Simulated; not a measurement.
All-electron atom: Bh3+ in [Rn] 5f14 6d3 7p1 (not the ground configuration).

Method: Dirac Kohn-Sham, PBEsol, spin-unpolarised, spherical densities, finite nucleus; open shells fill j = l - 1/2 first; Fermi nuclear charge, rms radius 5.97 fm (estimated from 0.836 A^(1/3) + 0.57 fm); computed with a radial shooting solver on a logarithmic mesh with Libxc functionals.

Energy parts (hartree):
part                        energy
total                  -41781.0243
kinetic                 56837.6982
electron-nucleus      -113011.5097
Hartree                 15022.8849
exchange-correlation     -630.0977

Orbitals (lengths in bohr, moments of r in powers of bohr; r(90%) holds 90 % of the orbital's charge):
| orbital | occ. | eigenvalue (hartree) | <1/r> | <r^2> | r(90%) | small-component weight |
|---|---|---|---|---|---|---|
| 1s1/2 | 2 | -6218.963 | 166.1 | 0.0001653 | 0.0202 | 1.83e-01 |
| 2s1/2 | 2 | -1236.782 | 43.77 | 0.002368 | 0.0706 | 4.47e-02 |
| 2p1/2 | 2 | -1202.340 | 44.10 | 0.001555 | 0.0600 | 4.52e-02 |
| 2p3/2 | 4 | -894.1577 | 27.21 | 0.002705 | 0.0767 | 3.52e-02 |
| 3s1/2 | 2 | -327.6265 | 15.53 | 0.01552 | 0.172 | 1.56e-02 |
| 3p1/2 | 2 | -311.0463 | 15.52 | 0.01364 | 0.164 | 1.57e-02 |
| 3p3/2 | 4 | -237.3265 | 11.02 | 0.01962 | 0.195 | 1.27e-02 |
| 3d3/2 | 4 | -211.2839 | 10.92 | 0.01443 | 0.173 | 1.26e-02 |
| 3d5/2 | 6 | -197.9719 | 10.19 | 0.01597 | 0.181 | 1.20e-02 |
| 4s1/2 | 2 | -91.68164 | 6.636 | 0.07009 | 0.357 | 6.00e-03 |
| 4p1/2 | 2 | -83.71277 | 6.548 | 0.06838 | 0.355 | 5.92e-03 |
| 4p3/2 | 4 | -63.10291 | 5.013 | 0.09300 | 0.412 | 4.78e-03 |
| 4d3/2 | 4 | -50.62326 | 4.845 | 0.08909 | 0.411 | 4.56e-03 |
| 4d5/2 | 6 | -47.13778 | 4.584 | 0.09628 | 0.426 | 4.31e-03 |
| 4f5/2 | 6 | -30.70868 | 4.362 | 0.08409 | 0.412 | 3.97e-03 |
| 4f7/2 | 8 | -29.70383 | 4.265 | 0.08729 | 0.419 | 3.86e-03 |
| 5s1/2 | 2 | -23.32688 | 3.050 | 0.2768 | 0.700 | 2.20e-03 |
| 5p1/2 | 2 | -19.86904 | 2.943 | 0.2900 | 0.721 | 2.09e-03 |
| 5p3/2 | 4 | -14.19190 | 2.346 | 0.3935 | 0.840 | 1.64e-03 |
| 5d3/2 | 4 | -9.14422 | 2.135 | 0.4568 | 0.917 | 1.40e-03 |
| 5d5/2 | 6 | -8.32205 | 2.027 | 0.4962 | 0.957 | 1.31e-03 |
| 5f5/2 | 6 | -2.53943 | 1.598 | 0.7911 | 1.26 | 8.58e-04 |
| 5f7/2 | 8 | -2.38875 | 1.554 | 0.8344 | 1.29 | 8.20e-04 |
| 6s1/2 | 2 | -4.70082 | 1.309 | 1.238 | 1.49 | 5.90e-04 |
| 6p1/2 | 2 | -3.55474 | 1.193 | 1.459 | 1.63 | 5.01e-04 |
| 6p3/2 | 4 | -2.51904 | 0.9421 | 2.134 | 1.98 | 3.43e-04 |
| 6d3/2 | 3 | -1.25019 | 0.7006 | 3.761 | 2.69 | 1.90e-04 |
| 6d5/2 | 0 | -1.16786 | 0.6606 | 4.175 | 2.83 | 1.70e-04 |
| 7p1/2 | 1 | -0.92127 | 0.4541 | 8.729 | 3.98 | 8.78e-05 |
| 7p3/2 | 0 | -0.76160 | 0.3833 | 11.99 | 4.65 | 6.73e-05 |

The highest occupied level is 7p1/2 at -25.069 eV. The configuration is held as typed, so some empty levels lie below it. The electron density at the nucleus is 2.241e+07 e/bohr^3.

Time and hardware: the calculation behind this needed 0.28 s on one thread (processor not recorded).
